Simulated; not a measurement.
A set of 12 reactions (redistribution), with CCSD(T)/CBS values in kJ/mol:

```json
{"reaction": "`CSBO[SiH3]` + `[SiH3]OB(Cl)Cl` → `[SiH3]OBO[SiH3]` + `CSB(Cl)Cl`", "ΔE": "-10.7"}
{"reaction": "`BB([SiH3])S` + `[NH2][Zn][OH]` → `BB(N)[SiH3]` + `[OH][Zn][SH]`", "ΔE": "-105.6"}
{"reaction": "`N=C(S)N[SiH2]F` + `[OH][Hf]([F])([Cl])[Br]` → `N=C(S)N[SiH2]O` + `[F][Hf]([F])([Cl])[Br]`", "ΔE": "19.8"}
{"reaction": "`[F][Hf]([F])([SH])[Cl]` + `FC(F)(F)C1=CC(C(F)(F)F)=[O+][Al-]([F])([Cl])[O]1` → `[F][Hf]([F])([F])[SH]` + `FC(F)(F)C1=CC(C(F)(F)F)=[O+][Al-]([Cl])([Cl])[O]1`", "ΔE": "4.0"}
{"reaction": "`CC[SiH2]SC` + `S[CH2][ZnH]` → `CC[SiH2]CS` + `C[S][ZnH]`", "ΔE": "-41.5"}
{"reaction": "`[SiH3][SeH]` + `C#CB[SiH2]C` → `C#CB[SiH2][SeH]` + `C[SiH3]`", "ΔE": "-9.4"}
{"reaction": "`[Cl][SnH2][GeH3]` + `C=CB(Cl)CO` → `C=[CH][SnH2][Cl]` + `OC[B](Cl)[GeH3]`", "ΔE": "90.5"}
{"reaction": "`C[Si](N)(O)Br` + `[F][Zr]([Cl])([Cl])[Cl]` → `C[Si](N)(O)Cl` + `[F][Zr]([Cl])([Cl])[Br]`", "ΔE": "-5.4"}
{"reaction": "`NB[SiH2]O` + `C#[C][Al]([OH])[OH]` → `C#CBN` + `O[SiH2][Al]([OH])[OH]`", "ΔE": "-6.4"}
{"reaction": "`[NH2][Ga]([NH2])[OH]` + `N[SiH2][SiH3]` → `[NH2][Ga]([NH2])[NH2]` + `O[SiH2][SiH3]`", "ΔE": "-15.8"}
{"reaction": "`CS[SiH](N)O` + `BrBBr` → `CS[SiH2]O` + `NB(Br)Br`", "ΔE": "-59.8"}
{"reaction": "`[CH3][Ga]([F])[SiH3]` + `[OH][GeH2][O][SiH3]` → `[CH3][GaH][F]` + `[SiH3][O][GeH2][O][SiH3]`", "ΔE": "-79.6"}
```

Gas-phase electronic energies from the program, PBE0-D4/def2-TZVP geometries. CBS: MP2 limit from def2 TZ/QZ plus the TZ coupled-cluster correction, frozen cores. This one scheme is used for every species. DFT in def2-TZVPP. B3LYP here is the variant with VWN-RPA as its local correlation; programs differ in this. Elements past krypton have def2 core potentials. For Br, Ga, Ge, Hf, Se, Sn, Zr outer-core shells are correlated without core-valence functions, which leaves a few kJ/mol of doubt a bond. Scalar relativity is left out up to krypton. One conformer a species, not always the lowest. Close contacts that the SMILES don't draw, and that count in the energies: Se···B 2.28 Å in `C#CB[SiH2][SeH]`.

Give the mean, mean absolute and largest difference (level minus CCSD(T)/CBS, kJ/mol) for: PBE-D4, PBE0-D4, ωB97X-V, ωB97M-V, B2PLYP, PBE, B3LYP, HF/def2-TZVPP, MP2/def2-TZVPP, CCSD/def2-TZVPP, CCSD(T)/def2-TZVPP, MP2/def2-QZVPP, HF/CBS(def2), CCSD/CBS(def2). (An estimate is asked.)

The program gave:
```json
{"level": "PBE-D4", "mean": "-0.7", "mean absolute": "8.9", "largest": "24.3"}
{"level": "PBE0-D4", "mean": "-0.9", "mean absolute": "6.2", "largest": "14.5"}
{"level": "ωB97X-V", "mean": "-0.5", "mean absolute": "3.4", "largest": "-7.4"}
{"level": "ωB97M-V", "mean": "-0.7", "mean absolute": "2.9", "largest": "5.9"}
{"level": "B2PLYP", "mean": "0.4", "mean absolute": "2.4", "largest": "6.9"}
{"level": "PBE", "mean": "-0.1", "mean absolute": "8.6", "largest": "27.5"}
{"level": "B3LYP", "mean": "1.0", "mean absolute": "4.7", "largest": "11.6"}
{"level": "HF/def2-TZVPP", "mean": "1.4", "mean absolute": "11.3", "largest": "51.9"}
{"level": "MP2/def2-TZVPP", "mean": "-0.6", "mean absolute": "4.4", "largest": "-14.7"}
{"level": "CCSD/def2-TZVPP", "mean": "0.4", "mean absolute": "1.9", "largest": "6.2"}
{"level": "CCSD(T)/def2-TZVPP", "mean": "0.1", "mean absolute": "2.0", "largest": "3.8"}
{"level": "MP2/def2-QZVPP", "mean": "-0.7", "mean absolute": "3.7", "largest": "-13.0"}
{"level": "HF/CBS(def2)", "mean": "1.3", "mean absolute": "11.9", "largest": "52.9"}
{"level": "CCSD/CBS(def2)", "mean": "0.3", "mean absolute": "1.9", "largest": "8.6"}
```

The largest T1 diagnostic in the set is 0.017, for `[NH2][Zn][OH]` (customary mark 0.02).

CCSD(T)/CBS is a level of theory with its own doubt, and the functionals carry their triple-zeta basis error, so these figures describe this set and don't rank the functionals.

Wall times of runs on species here (4 to 17 atoms): PBE-D4/def2-TZVPP single point (48 runs), 0.75 to 8.5 s each on 2 to 11 threads, plus one NVIDIA H100 GPU for 5 of the runs; wB97X-V/def2-TZVPP single point (48 runs), 2.1 to 16 s each on 2 to 11 threads, plus one NVIDIA H100 GPU for 5 of the runs; wB97M-V/def2-TZVPP single point (48 runs), 2.7 to 21 s each on 2 to 11 threads, plus one NVIDIA H100 GPU for 5 of the runs; MP2/def2-QZVPP single point (42 runs), 3.9 to 45 s each on 2 to 11 threads, plus one NVIDIA H100 GPU for 6 of the runs; PBE0-D4/def2-TZVP relaxation (48 runs), 2.9 to 90 s each on 2 to 11 threads, plus one NVIDIA H100 GPU for 7 of the runs; PBE0-D4/def2-TZVP vibrational analysis (34 runs), 18 s to 3.3 min each on 2 to 8 threads, plus one NVIDIA H100 GPU for one of the runs. They ran on various AMD EPYC, Arm Neoverse and Intel Xeon processors (where recorded). Some hosts and some GPUs were shared, and the program was a development build.
